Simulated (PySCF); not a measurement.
## Telling isomers of C3H7FN2Si2 apart by NMR

- GIAO PBE0/pcSseg-1 shieldings
- GFN2-xTB structure
- code: PySCF
- no relativistic terms, gas phase, a single conformation, averaged over atoms made equivalent by symmetry, fast rotation or ring inversion

Chemical shifts δ = σref − σ; TMS for 1H, 13C, all at this level. Splittings of carbon signals by F and P are missing where no couplings were computed. Where no couplings were computed, multiplicities follow the n + 1 count of equivalent neighbours, and m marks all less simple cases (inequivalent or close neighbours, rings, F or P nearby). Shifts are as computed. Against solution values, carbons near 30 ppm lie about +3 ppm off and those near 130 ppm about +5 ppm. Of 1309 compounds with measured shifts, 239 miss one by over three times the rms of a fit or turn the order of signals round; such compounds aren't used in these exercises.

(1) Tabulate the signals of `Fc1cc([SiH3])n([SiH3])n1`, `N#C/C=C\N([SiH3])[SiH2]F`, `Fc1cnn([SiH3])c1[SiH3]` and their relative energies.

(2) What is the quickest way to tell Fc1cc([SiH3])n([SiH3])n1 from N#C/C=C\N([SiH3])[SiH2]F?

(3) What is the quickest way to tell N#C/C=C\N([SiH3])[SiH2]F from Fc1cnn([SiH3])c1[SiH3]?

(4) What is the quickest way to tell Fc1cc([SiH3])n([SiH3])n1 from Fc1cnn([SiH3])c1[SiH3]?

Results:

(1) 
```json
{"SMILES": "Fc1cc([SiH3])n([SiH3])n1", "carbon types": "2×C 1×CH", "δC": "177.0, 143.3, 110.9", "δH": "6.34 (m, 1H), 5.26 (s, 3H), 4.56 (s, 3H)", "E rel. (kcal/mol)": "43.6"}
{"SMILES": "N#C/C=C\\N([SiH3])[SiH2]F", "carbon types": "1×C 2×CH", "δC": "154.0, 125.9, 76.3", "δH": "6.64 (m, 1H), 5.17 (s, 3H), 5.12 (m, 2H), 4.50 (d, 1H)", "E rel. (kcal/mol)": "0.0"}
{"SMILES": "Fc1cnn([SiH3])c1[SiH3]", "carbon types": "2×C 1×CH", "δC": "171.7, 134.8, 125.1", "δH": "7.72 (m, 1H), 5.33 (s, 3H), 4.61 (s, 3H)", "E rel. (kcal/mol)": "48.2"}
```

Energies are electronic energies at PBE0/pcSseg-1 on these geometries, without zero-point or thermal terms, each for the one conformer computed, which needn't be the lowest.

(2) Both give the same number of carbon signals, but DEPT or the intensities differ. The first has an aromatic carbon bearing fluorine (C) at 177.0 ppm, the second an alkene carbon bearing nitrogen (CH) at 154.0 ppm.

(3) Both give the same number of carbon signals, but DEPT or the intensities differ. The first has a β carbon of an enol-ether or enamine type C=C (CH) at 76.3 ppm, the second an aromatic carbon bearing fluorine (C) at 171.7 ppm. Their most deshielded carbons lie at 154.0 and 171.7 ppm. In the proton spectra the most deshielded non-exchanging signals are 6.64 (m, 1H) and 7.72 (m, 1H).

(4) Both give the same number of carbon signals, with the same numbers of each carbon type, so the positions decide. The first has an aromatic CH at 110.9 ppm, the second an aromatic CH next to a ring nitrogen at 134.8 ppm. Their most deshielded carbons lie at 177.0 and 171.7 ppm. In the proton spectra the most deshielded non-exchanging signals are 6.34 (m, 1H) and 7.72 (m, 1H).

Run times: 3 timed runs behind this (PBE0/pcSseg-1 NMR shielding; inputs of 15 atoms) took 27 to 53 s of wall time each, on one thread of various Arm Neoverse and Intel Xeon processors. The hosts were shared, so the times are rough.
